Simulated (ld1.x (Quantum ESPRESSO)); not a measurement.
LDA (PZ) ultrasoft dataset for Ba, scalar-relativistic all-electron reference.

Input for ld1.x (Quantum ESPRESSO) 7.5:

```
&input
   title='Ba', zed=56., rel=1, dft='PZ', iswitch=3,
   config='[Xe] 5d0 6s2 6p0',
   nld=3, rlderiv=5.10, eminld=-4.0, emaxld=5.0, deld=0.02
 /
 &inputp
   pseudotype=3, tm=.true., lloc=-1, rcloc=3.15,
   nlcc=.true., new_core_ps=.true.,
   which_augfun='PSQ', rmatch_augfun=2.45,
   file_pseudopw='Ba.UPF', file_wfcaegen='ae.wfc', file_wfcncgen='nc.wfc', file_beta='beta', file_chi='chi', file_wfcusgen='us.wfc'
 /
6
5S  1  0   2.00   0.00  2.15  2.85  0.0
6S  2  0   2.00   0.00  2.15  2.85  0.0
5P  2  1   6.00   0.00  2.50  2.90  0.0
6P  3  1   0.00   0.00  2.50  2.90  0.0
5D  3  2   0.00   0.00  4.30  4.70  0.0
5D  3  2   0.00   1.05  4.30  4.70  0.0
 &test
   configts(1)='5s2 5p6 5d0 6s2 6p0'
 /
```

Command:

```bash
ld1.x < Ba.in > Ba.out
```

Output (shortened: banner, matrices, multipoles, cross overlaps and the repeated all-electron block are left out):

```
Program LD1 v.7.5
     --------------------------- All-electron run ----------------------------

     Ba
     scalar relativistic calculation

     atomic number is 56.00
     dft =PZ   lsd =0 sic =0 latt =0  beta=0.20 tr2=1.0E-14
     Exchange-correlation= PZ
                           (   1   1   0   0   0   0   0)
     mesh =1251 r(mesh) =  99.44933 a.u. xmin = -7.00 dx = 0.01250
     1 Ry =  13.60569312 eV, c = 137.03599908

     n l     nl                  e(Ry)          e(Ha)          e(eV)
     1 0     1S 1( 2.00)     -2735.6840     -1367.8420    -37220.8768
     2 0     2S 1( 2.00)      -432.4803      -216.2402     -5884.1949
     2 1     2P 1( 6.00)      -388.0121      -194.0061     -5279.1737
     3 0     3S 1( 2.00)       -91.2550       -45.6275     -1241.5876
     3 1     3P 1( 6.00)       -76.9976       -38.4988     -1047.6062
     4 0     4S 1( 2.00)       -17.8789        -8.9395      -243.2552
     4 1     4P 1( 6.00)       -13.2750        -6.6375      -180.6158
     3 2     3D 1(10.00)       -56.2339       -28.1169      -765.1007
     5 0     5S 1( 2.00)        -2.4842        -1.2421       -33.7995
     5 1     5P 1( 6.00)        -1.3820        -0.6910       -18.8030
     4 2     4D 1(10.00)        -6.5891        -3.2946       -89.6498
     5 2     5D 1( 0.00)        -0.1571        -0.0786        -2.1377
     6 0     6S 1( 2.00)        -0.2463        -0.1232        -3.3512
     6 1     6P 1( 0.00)        -0.0941        -0.0471        -1.2809

     final scf error:  4.9E-15 reached in  27 iterations

     Etot =  -16258.623962 Ry,   -8129.311981 Ha, -221209.848224 eV

     Ekin =   17160.040436 Ry,    8580.020218 Ha,  233474.244149 eV
     Encl =  -39353.512699 Ry,  -19676.756350 Ha, -535431.817096 eV
     Eh   =    6317.199105 Ry,    3158.599552 Ha,   85949.872414 eV
     Exc  =    -382.350803 Ry,    -191.175402 Ha,   -5202.147691 eV

     normalization and overlap integrals

     s(1S/1S) =  1.000000  <r> =   0.0256  <r2> =    0.0009  r(max) =   0.0164
     s(2S/2S) =  1.000000  <r> =   0.1098  <r2> =    0.0142  r(max) =   0.0930
     s(2P/2P) =  1.000000  <r> =   0.0962  <r2> =    0.0113  r(max) =   0.0742
     s(3S/3S) =  1.000000  <r> =   0.2924  <r2> =    0.0977  r(max) =   0.2657
     s(3P/3P) =  1.000000  <r> =   0.2903  <r2> =    0.0977  r(max) =   0.2624
     s(4S/4S) =  1.000000  <r> =   0.6742  <r2> =    0.5132  r(max) =   0.6217
     s(4P/4P) =  1.000000  <r> =   0.7160  <r2> =    0.5833  r(max) =   0.6535
     s(3D/3D) =  1.000000  <r> =   0.2667  <r2> =    0.0840  r(max) =   0.2148
     s(5S/5S) =  1.000000  <r> =   1.6354  <r2> =    3.0102  r(max) =   1.4728
     s(5P/5P) =  1.000000  <r> =   1.9218  <r2> =    4.1998  r(max) =   1.6689
     s(4D/4D) =  1.000000  <r> =   0.8010  <r2> =    0.7458  r(max) =   0.6957
     s(5D/5D) =  1.000000  <r> =   3.5265  <r2> =   15.1818  r(max) =   2.5210
     s(6S/6S) =  1.000000  <r> =   4.7186  <r2> =   25.1933  r(max) =   4.0538
     s(6P/6P) =  1.000000  <r> =   6.3560  <r2> =   46.0110  r(max) =   5.4040

     ------------------------ End of All-electron run ------------------------

     --------------------- Generating US pseudopotential ---------------------

      Generating local potential from pseudized AE potential:
      Matching radius rcloc =   3.1500

      Local pseudo, rcloc= 3.157 Estimated cut-off energy=     2.47 Ry

      Computing core charge for nlcc:

       r > 1.19 : true rho core
      Core charge pseudized with two Bessel functions
      Integrated core pseudo-charge :  20.37
      Wfc-us  5S rcutus= 2.857  Estimated cut-off energy=     6.91 Ry
      Wfc-us  6S rcutus= 2.857  Estimated cut-off energy=    14.07 Ry
      Wfc-us  5P rcutus= 2.929  Estimated cut-off energy=     9.89 Ry
      Wfc-us  6P rcutus= 2.929  Estimated cut-off energy=    18.13 Ry
      Wfc-us  5D rcutus= 4.710  Estimated cut-off energy=     5.26 Ry
      Wfc-us  5D rcutus= 4.710  Estimated cut-off energy=     5.42 Ry

     Q pseudized with Bessel functions
     Expected ecutrho=      70.2390 due to l1=  1   l2=  2

     ------------------- End of pseudopotential generation -------------------

     Computing logarithmic derivative in   5.10856
     Computing logarithmic derivative in   5.10856
     Computing the partial wave expansion
     R is outside the sphere for l=    0 j= 0.00
     R is outside the sphere for l=    0 j= 0.00
     R is outside the sphere for l=    1 j= 0.00
     R is outside the sphere for l=    1 j= 0.00
     R is outside the sphere for l=    2 j= 0.00
     R is outside the sphere for l=    2 j= 0.00

     ---------------------- Testing the pseudopotential ----------------------

     Ba
     scalar relativistic calculation

     atomic number is 56.00   valence charge is 10.00
     dft =PZ   lsd =0 sic =0 latt =0  beta=0.20 tr2=1.0E-14
     mesh =1251 r(mesh) =  99.44933 xmin = -7.00 dx = 0.01250

     n l     nl             e AE (Ry)        e PS (Ry)    De AE-PS (Ry)
     1 0     5S   1( 2.00)       -2.48421       -2.48419       -0.00002
     2 1     5P   1( 6.00)       -1.38199       -1.38198       -0.00002
     3 2     5D   1( 0.00)       -0.15712       -0.15711       -0.00001
     2 0     6S   1( 2.00)       -0.24631       -0.24631       -0.00000
     3 1     6P   1( 0.00)       -0.09414       -0.09414       -0.00000

     eps = 2.7E-16  iter =  6

     Etot =  -16258.623962 Ry,   -8129.311981 Ha, -221209.848224 eV
     Etotps =  -104.073103 Ry,     -52.036552 Ha,   -1415.986704 eV

     Ekin =      13.798584 Ry,       6.899292 Ha,     187.739293 eV
     Encl =     -91.863275 Ry,     -45.931638 Ha,   -1249.863534 eV
     Ehrt =      40.266387 Ry,      20.133193 Ha,     547.852103 eV
     Ecxc =     -61.740896 Ry,     -30.870448 Ha,    -840.027685 eV
     (Ecc =     -51.490814 Ry,     -25.745407 Ha,    -700.568211 eV)
     Epseu=      -4.533902 Ry,      -2.266951 Ha,     -61.686880 eV

     ---------------------- End of pseudopotential test ----------------------
```

The ghost test of this file was not conclusive. Its overlap operator is not positive definite in a basis up to 400 Ry (lowest eigenvalue s -0.01), so the file is unfit for use: the generalised eigenproblem breaks down once the basis is large enough, and its test numbers describe a broken file.

Generation and configuration tests took about 2.2 s on one core of a shared server CPU.
